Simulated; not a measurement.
Valence configurations of Md+ (all share [Rn]). Calculated with a radial shooting solver on a logarithmic mesh with Libxc functionals: scalar-relativistic Kohn-Sham, PBE, spin-polarised, spherical densities, finite nucleus; open shells are filled with parallel spins first (spin-orbit coupling, left out, can overturn this in heavy ions); Fermi nuclear charge, rms radius 5.89 fm (estimated from 0.836 A^(1/3) + 0.57 fm). Energies are relative to 5f13 7s1; eigenvalues in eV for spin up.

5f14: E (eV) -0.374; moment (Bohr magnetons) 0; e(5f) -6.978
5f13 7s1: E (eV) 0.000; moment (Bohr magnetons) 2; e(5f) -12.617; e(7s) -10.006
5f12.5 7s1.5: E (eV) 1.879; moment (Bohr magnetons) 2; e(5f) -15.761; e(7s) -10.628
5f12.5 6d0.5 7s1: E (eV) 3.148; moment (Bohr magnetons) 3; e(5f) -15.176; e(6d) -7.267; e(7s) -10.630
5f13 6d1: E (eV) 3.602; moment (Bohr magnetons) 2; e(5f) -11.793; e(6d) -5.944
5f12 7s2: E (eV) 4.750; moment (Bohr magnetons) 2; e(5f) -19.044; e(7s) -11.224
5f12 6d1 7s1: E (eV) 6.980; moment (Bohr magnetons) 4; e(5f) -17.709; e(6d) -8.052; e(7s) -11.162
5f12 7s1 7p1: E (eV) 9.420; moment (Bohr magnetons) 4; e(5f) -20.760; e(7p) -7.213; e(7s) -12.744
5f11 6d1 7s2: E (eV) 15.661; moment (Bohr magnetons) 4; e(5f) -24.340; e(6d) -10.061; e(7s) -12.248
5f10 7s1 7p3: E (eV) 46.522; moment (Bohr magnetons) 8; e(5f) -37.904; e(7p) -10.094; e(7s) -17.492

NIST lists [Rn] 5f13 7s1 as the ground configuration; this level of theory puts 5f14 lower, by 0.374 eV. The energies are those of spherical high-spin densities, not of single terms.

Cost: 10 timed runs behind this took 0.38 to 0.41 s of wall time each (median 0.39 s), on one thread (processor not recorded).
